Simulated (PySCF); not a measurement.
Rows and methods have been separated. Pair them.

Ga(py)Me3, C8H14GaN.
Geometry (PBE0-D3(BJ)/def2-SVP, Å), atoms numbered from 1 in this order:
```
atom  x, y, z in Å
Ga1    0.0137   -0.0132   -1.5287
N2     0.0054   -0.0218    0.6370
C3     1.0110    0.5302    1.3192
C4     1.0182    0.5924    2.7086
C5    -0.0620    0.0573    3.4059
C6    -1.1078   -0.5192    2.6887
C7    -1.0323   -0.5373    1.3005
H8     1.8350    0.9285    0.7216
H9     1.8601    1.0521    3.2290
H10   -0.0884    0.0880    4.4978
H11   -1.9733   -0.9521    3.1932
H12   -1.8212   -0.9814    0.6877
C13    1.9854   -0.0268   -1.8457
H14    2.4993   -0.7947   -1.2436
H15    2.4674    0.9455   -1.6487
H16    2.1867   -0.2681   -2.9029
C17   -0.9657    1.6957   -1.8336
H18   -1.0750    1.8898   -2.9137
H19   -0.4348    2.5596   -1.4012
H20   -1.9810    1.6723   -1.4047
C21   -0.9781   -1.7134   -1.8617
H22   -2.0624   -1.6225   -1.6800
H23   -0.5968   -2.5468   -1.2486
H24   -0.8612   -2.0147   -2.9160
```

The closed-shell ground state was solved 3 times with PySCF (density fitting, gas phase), always in the pcSseg-1 (pcSseg-2 on Ga) basis (286 functions), with these functionals: B3LYP, PBE and PBE0. The calculation is non-relativistic and has no spin–orbit coupling, an omission that weighs most on gallium.

| row | total energy (Eh) | HOMO (eV) | LUMO (eV) | dipole (D) |
| --- | --- | --- | --- | --- |
| P | -2292.9721 | -6.29 | -2.01 | 6.00 |
| Q | -2292.1276 | -5.33 | -2.72 | 5.80 |
| R | -2292.2005 | -6.53 | -1.82 | 5.96 |

**Question.** Which functional belongs to which row?

**Answer.** P = B3LYP, Q = PBE, R = PBE0. By rising HOMO–LUMO gap: PBE (GGA) 2.61 eV; B3LYP (global hybrid, 20 % exact exchange) 4.28 eV; PBE0 (global hybrid, 25 % exact exchange) 4.71 eV. Total energies of different functionals aren't bounds to one another; each is stationary for its own functional.

One conformer stands for the species.

Wall time of the runs with 24 atoms in the input: PBE/pcSseg-1 Ga:pcSseg-2 NMR shielding, 1.9 min; B3LYP/pcSseg-1 Ga:pcSseg-2 NMR shielding, 2.2 min; PBE0/pcSseg-1 Ga:pcSseg-2 NMR shielding, 2.5 min. They ran on one thread of Arm Neoverse V1. The times give a sense of scale, and aren't a controlled comparison. The hosts were shared with other jobs, which can slow a run.
